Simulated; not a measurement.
The gradient vanishes at this geometry of [Cd(Me)]+ (point group C3v).

```xyz
5

Cd    -1.3161    -0.7912    -1.0728
C      0.1893     0.1138     0.1543
H      0.6631    -0.7276     0.6566
H     -0.3692     0.7731     0.8162
H      0.8329     0.6319    -0.5544
```
Charge +1, spin multiplicity 1.

### Question
Minimum or saddle, according to frozen-core CCSD(T)/def2-TZVP with def2 ECPs, restricted?

### Answer
Minimum. Vibrational wavenumbers (cm⁻¹): 439, 758, 758, 1129, 1432, 1432 (the lowest ones). No other multiplicity that converged ends lower. The log notes that the restricted HF determinant, a minimum among restricted ones, is lowered by spin polarisation, as is common in HF with low-lying triplets, stretched bonds or diradicals. Frozen orbitals beyond the core potentials: 1. Spin–orbit coupling is left out, which matters for heavy atoms.
